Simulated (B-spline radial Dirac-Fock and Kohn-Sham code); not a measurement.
Model: relativistic Hartree-Fock (Dirac-Fock) wave functions, averaged over the configuration. Program: a radial atomic solver.

Q: This computed X-ray form factor belongs to an atom or ion in its tabulated ground configuration. Which?

```tsv
sin θ/λ (Å⁻¹)	f₀
0.09	13.996
0.11	13.993
0.17	13.984
0.26	13.963
1.13	13.338
2.12	11.926
3.23	10.038
4.93	7.621
7.53	5.428
```

A: Hs⁹⁴⁺, with 14 electrons in [Ne] 3s2 3p2. f₀ tends to the number of electrons as s goes to zero, which the first rows give only roughly, and the rate of fall reflects the nuclear charge, 108.

Q: This computed X-ray form factor belongs to an atom or ion in its tabulated ground configuration. Which?

```
sin θ/λ (Å⁻¹)      f₀
         0.15  45.531
          0.5  41.191
          0.7  37.313
          1.2  26.991
          1.8  18.674
          2.5  14.176
            3  11.979
            4   8.181
            5   5.890
```

A: Ra⁴²⁺, with 46 electrons in [Kr] 4d10. f₀ tends to the number of electrons as s goes to zero, which the first rows give only roughly, and the rate of fall reflects the nuclear charge, 88.

Q: This computed X-ray form factor belongs to an atom or ion in its tabulated ground configuration. Which?

```
sin θ/λ (Å⁻¹)      f₀
         0.16  54.420
         0.23  52.815
         0.28  51.386
         0.41  46.846
         0.49  43.685
         0.88  28.995
         1.58  16.759
         4.14   5.578
         5.02   4.623
```

A: W¹⁸⁺, with 56 electrons in [Kr] 4d10 4f10. f₀ tends to the number of electrons as s goes to zero, which the first rows give only roughly, and the rate of fall reflects the nuclear charge, 74.
